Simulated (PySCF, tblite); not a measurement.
## A complex of Zn2+ and 3 × ammonia

A gas-phase complex of Zn2+ and 3 × ammonia; charge +2, singlet. The structure comes from a short search (6 tight-binding starts) and was relaxed by PBE0-D3(BJ)/def2-SVPD; another way of binding may lie lower. No frequency run checks that it is a minimum.

Parts: 1 = Zn2+ ([Zn+2]), atoms 1, charge +2; 2 = ammonia (N), atoms 2–5; 3 = ammonia (N), atoms 6–9; 4 = ammonia (N), atoms 10–13.

```tsv
atom	part	x (Å)	y (Å)	z (Å)
Zn1	1	0.560	0.593	0.096
N2	2	-1.015	1.706	-0.485
H3	2	-0.936	2.695	-0.223
H4	2	-1.166	1.710	-1.500
H5	2	-1.905	1.393	-0.083
N6	3	1.638	-0.433	-1.260
H7	3	2.260	0.164	-1.818
H8	3	2.250	-1.146	-0.850
H9	3	1.065	-0.935	-1.947
N10	4	1.073	0.513	2.044
H11	4	2.015	0.874	2.232
H12	4	0.453	1.047	2.662
H13	4	1.072	-0.440	2.424
```

Contacts between parts, classed by geometry: Zn1···N2 2.014 Å (bond); Zn1···N6 2.014 Å (bond); Zn1···N10 2.015 Å (bond).

The parts are joined by the bonds Zn1–N2 and Zn1–N6 and Zn1–N10, so these are energies of forming such bonds; deforming the relaxed parts to their shape in the adduct costs 0.7 kcal/mol, which the interaction energies leave out.

Interaction energies are complex less parts, with the parts frozen as they stand in it; counterpoise-corrected, in kcal/mol (PySCF).

(1) Give the interaction energy at each level run.

(2) What holds them together? Decompose the wB97M-D3(BJ)/def2-SVPD energy: frozen parts, their antisymmetrised product, then relaxation.

The parts were also relaxed and run alone, at the levels used for the complex: shieldings by PBE0/pcSseg-1.

(3) How do these values change when the complex forms?

## Answers

(1) 
```tsv
level	interaction	superposition error removed
wB97M-D3(BJ)/def2-SVPD	-299.48	-8.13
PBE0-D3(BJ)/def2-SVPD	-306.76	-7.13
```

(2) electrostatic -293.9, Pauli repulsion +141.3, orbital relaxation -150.7, dispersion correction -4.3 kcal/mol, which sum to the value before the counterpoise correction; the Pauli term holds the exchange-correlation of the frozen density too. Of the attraction, 65 % is electrostatic, 34 % is orbital relaxation, 1 % is dispersion correction.

(3) 
| property | alone | in the complex | change |
| --- | --- | --- | --- |
| shielding of Zn1 (ppm) | 2507.0 | 1644.1 | -862.9 |
| shielding of N2 (ppm) | 266.6 | 251.5 | -15.0 |
| shielding of N6 (ppm) | 266.6 | 251.5 | -15.1 |

Multiply charged ions in the gas phase bind far more strongly than in solution.

Cost (inputs of 13 atoms), on one thread of Arm Neoverse V2: PBE0/pcSseg-1 NMR shielding in PySCF, 14 s. The hosts were shared, so the times are rough.
